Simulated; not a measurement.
C2H3CdN⁺, that is CdMe(CN) with one electron fewer. Total charge 1; doublet. Geometry PBE-D4/def2-SVP, that of the neutral singlet; atoms count from 1.

```xyz
7

Cd    0.142    0.369   -0.451
C    -0.352   -0.925    1.127
H    -1.134   -0.469    1.765
H     0.543   -1.126    1.747
H    -0.733   -1.884    0.726
C     0.631    1.653   -2.016
N     0.905    2.381   -2.898
```

In the def2 sets Cd takes a core potential; there is no spin–orbit coupling.

**Question.** Estimate the Mulliken populations from the PBE0/def2-TZVP orbitals of the program.

**Answer.** 
```csv
atom,charge (e),spin (α − β),d electrons
Cd1,0.92,0.07,9.93
C2,-0.47,0.62,–
H3,0.23,0.00,–
H4,0.23,0.00,–
H5,0.23,0.00,–
C6,-0.23,0.15,–
N7,0.09,0.16,–
```
Mulliken values and Mayer orders depend strongly on the basis.

**Question.** Where does the spin sit?

**Answer.** Summed by element: Cd 0.07, C 0.77, H 0.00, N 0.16, of 1 unpaired in all. Largest on single atoms: C2 0.62, N7 0.16, C6 0.15.

**Question.** And the Mayer bond orders between bonded heavy atoms (over 0.3)?

**Answer.** Cd1–C2 0.56 (2.10 Å); Cd1–C6 0.80 (2.08 Å); C6–N7 2.82 (1.18 Å).
